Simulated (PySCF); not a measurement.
Predicted microwave data (B3LYP/def2-SVPD in PySCF (dipole) on a GFN2-xTB geometry, gas phase) for one isomer of C6H6O2:

| Quantity | Value |
| --- | --- |
| Rotational constants | A = 4880, B = 1657, C = 1246 MHz |
| Dipole components | \|μa\| = 2.91 D, \|μb\| = 1.92 D, \|μc\| = 0.00 D |
| Inertial defect | -3.12 u·Å² |
| κ | -0.77 |

Question: Which candidate fits, each taken in the one conformer that was computed?
A. `[CH:1]#[C:2][CH2:3][C:4](=[C:5]=[O:6])[O:7][CH3:8]` with C2–C3–C4–C5 -88°, C3–C4–O7–C8 -173°
B. `[CH2:1]=[C:2]([C:3]#[C:4][CH3:5])[O:6][CH:7]=[O:8]` with C1–C2–O6–C7 -26°, C2–O6–C7–O8 -1°
C. `[CH3:1][C:2](=[O:3])[c:4]1[cH:5][cH:6][o:7][cH:8]1` with C1–C2–C4–C5 0°
D. `[CH3:1][C:2](=[O:3])[c:4]1[cH:5][cH:6][cH:7][o:8]1` with C1–C2–C4–C5 180°

Answer: D. It is CC(=O)c1ccco1, an asymmetric top, point group Cs. The candidates at the same level (rigid rotor, commonest isotopes):

| SMILES | A (MHz) | B (MHz) | C (MHz) | μa (D) | μb (D) | μc (D) | Δ (u·Å²) | point group | rotor |
| --- | --- | --- | --- | --- | --- | --- | --- | --- | --- |
| C#CCC(=C=O)OC | 2760 | 1482 | 1132 | 0.31 | 1.17 | 0.21 | -77.82 | C1 | asymmetric top |
| CC(=O)c1ccco1 | 4880 | 1657 | 1246 | 2.91 | 1.92 | 0.00 | -3.12 | Cs | asymmetric top |
| C=C(C#CC)OC=O | 6406 | 936.1 | 838.2 | 2.88 | 0.53 | 0.55 | -15.87 | C1 | near-prolate asymmetric top |
| CC(=O)c1ccoc1 | 4959 | 1562 | 1197 | 1.66 | 2.85 | 0.00 | -3.14 | Cs | asymmetric top |

`CC(=O)c1ccoc1` has B 6 % too low; `C=C(C#CC)OC=O` has B 43 % too low; `C#CCC(=C=O)OC` has A 43 % too low. In the right answer the mirror of this Cs structure is the ab plane, so μc vanishes by symmetry. No structure here is proved a minimum.

Timing: 4 timed runs behind this (TDDFT B3LYP/def2-SVPD; inputs of 14 atoms) took 24 to 44 s of wall time each, on one thread (processor not recorded).
